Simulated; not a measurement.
Reactions of C2H6F2OSi, SMILES `C[SiH2]C(O)(F)F`.

Gas-phase electronic energies from the program, PBE0-D4/def2-TZVP geometries. CBS: MP2 limit from def2 TZ/QZ plus the TZ coupled-cluster correction, frozen cores. This one scheme is used for every species. Triplets are unrestricted, without spin–orbit coupling. Each species was taken in one conformer, which may not be the lowest. Close contacts that the SMILES don't draw, and that count in the energies: H···Si 1.62 Å in `C[SiH2]C1[SiH2][SiH2]1`.

Q: Order these by ΔE at CCSD(T)/CBS, lowest first. (An estimate is asked.)
A. `C[SiH2]C(O)(F)F` → `[CH2]` (triplet) + `OC(F)(F)[SiH3]`
B. `C[SiH2]C(O)(F)F` → `FCOC(F)[SiH3]`
C. `C[SiH2]C(O)(F)F` + `C1[SiH2][SiH2]1` → `C[SiH2]C1[SiH2][SiH2]1` + `OC(F)F`
D. `C[SiH2]C(O)(F)F` → `CC(O)(F)[SiH2]F`
E. `C[SiH2]C(O)(F)F` + `BN[SiH2]F` → `BN(C)[SiH2]F` + `OC(F)(F)[SiH3]`
F. `C[SiH2]C(O)(F)F` + `N[SiH3]` → `OC(F)(F)N[SiH3]` + `C[SiH3]`
G. `C[SiH2]C(O)(F)F` + `OB(O)O` → `C[SiH2]OB(O)O` + `OC(F)F`
H. `C[SiH2]C(O)(F)F` + H₂O → `O[SiH2]C(O)(F)F` + CH₄

A: D (-132.7 kJ/mol), G (-123.9 kJ/mol), H (-89.6 kJ/mol), C (-11.9 kJ/mol), F (-2.3 kJ/mol), E (+82.6 kJ/mol), B (+118.6 kJ/mol), A (+483.7 kJ/mol).

Largest T1 diagnostic: 0.014, for `C[SiH2]C1[SiH2][SiH2]1`.

Wall times of runs on species here: PBE0-D4/def2-TZVP relaxation (18 runs), 0.8 to 37 s each. They ran on 2 to 4 threads of various AMD EPYC, Arm Neoverse and Intel Xeon processors (where recorded), plus one NVIDIA H100 GPU for 2 of the runs. Some shared hosts and GPUs; development build.
